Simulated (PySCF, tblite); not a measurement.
Isomers of C5H11NSi, one GFN2-xTB conformer each. Single-point energies are computed at PBE0/pcSseg-1 (PySCF, gas phase, no added dispersion term), electronic only.

Question: Rank them by PBE0/pcSseg-1 energy, lowest first (kJ/mol).
A. `[CH2:1]=[N:2][SiH2:3][CH2:4][C:5](=[CH2:6])[CH3:7]` with C1–N2–Si3–C4 119°, N2–Si3–C4–C5 172°, Si3–C4–C5–C6 102°
B. `[CH:1]#[C:2][CH2:3][C@@H:4]([CH3:5])[NH:6][SiH3:7]` with C2–C3–C4–C5 -63°, C3–C4–N6–Si7 151°
C. `[CH:1]#[C:2][Si@@:3]([CH3:4])([NH2:5])[CH2:6][CH3:7]` with C2–Si3–N5–H -69° and 69°, C2–Si3–C6–C7 61°
D. `[CH2:1]=[C:2]=[CH:3][CH2:4][SiH2:5][NH:6][CH3:7]` with C2–C3–C4–Si5 107°, C3–C4–Si5–N6 -49°, C4–Si5–N6–C7 -176°
E. `[CH3:1][C:2]1=[CH:3][C@@H:4]([SiH3:5])[NH:6][CH2:7]1` with C2–C3–C4–Si5 -103°, C3–C4–N6–C7 -19°, C4–N6–C7–C2 19°, C1–C2–C7–N6 170°
F. `CC1=C[C@H](C)N[SiH2]1`

Answer: F (0.0), C (33.6), A (105.2), E (112.1), D (151.1), B (182.6).

As drawn, the lowest has an Si–C bond and a C=C bond outside aromatic rings, which the highest lacks; the highest has a C≡C bond, which the lowest lacks. Neighbours about 10 kJ/mol apart or less (C=N[SiH2]CC(=C)C and CC1=C[C@@H]([SiH3])NC1) can change places with a better method, another conformer or zero-point energy. GFN2-xTB itself gives, in the same order: 0.0, 208.2, 126.6, 78.4, 167.9, 115.8. Both levels put the same isomer lowest; measured from each level's own lowest isomer, the values differ by up to 174.6 kJ/mol (C#C[Si@@](C)(N)CC: 208.2 against 33.6).

Which frontier levels, dipoles and rotational constants go with these structures?

```tsv
SMILES	HOMO (eV, PBE0/pcSseg-1)	LUMO (eV)	dipole (D)	A, B, C (MHz)
CC1=C[C@H](C)N[SiH2]1	-6.49	0.31	0.82	3252, 1894, 1333
C#C[Si@@](C)(N)CC	-7.34	0.38	0.76	2001, 1807, 1369
C=N[SiH2]CC(=C)C	-6.82	-0.79	1.17	5539, 967.2, 912.3
CC1=C[C@@H]([SiH3])NC1	-6.11	0.51	1.90	4198, 1416, 1252
C=C=CC[SiH2]NC	-6.53	0.33	0.86	3171, 1210, 926.9
C#CC[C@@H](C)N[SiH3]	-6.73	0.60	0.75	3762, 1157, 1048
```

What happens when harmonic zero-point energies from GFN2-xTB frequencies are added?

| SMILES | ZPE (kJ/mol) | electronic (kJ/mol) | with ZPE (kJ/mol) |
| --- | --- | --- | --- |
| CC1=C[C@H](C)N[SiH2]1 | 384.0 | 0.0 | 0.0 |
| C#C[Si@@](C)(N)CC | 385.2 | 33.6 | 34.8 |
| C=N[SiH2]CC(=C)C | 373.9 | 105.2 | 95.1 |
| CC1=C[C@@H]([SiH3])NC1 | 377.7 | 112.1 | 105.9 |
| C=C=CC[SiH2]NC | 373.6 | 151.1 | 140.7 |
| C#CC[C@@H](C)N[SiH3] | 371.5 | 182.6 | 170.1 |

The zero-point energies span 13.7 kJ/mol. The order is unchanged.

Wall-clock times with 18 atoms in the input: PBE0/pcSseg-1 NMR shielding in PySCF (6 runs), 23 to 90 s each. They ran on one thread of various Arm Neoverse and Intel Xeon processors. Each time covers all that its run computed. The hosts were shared, so the times are rough.
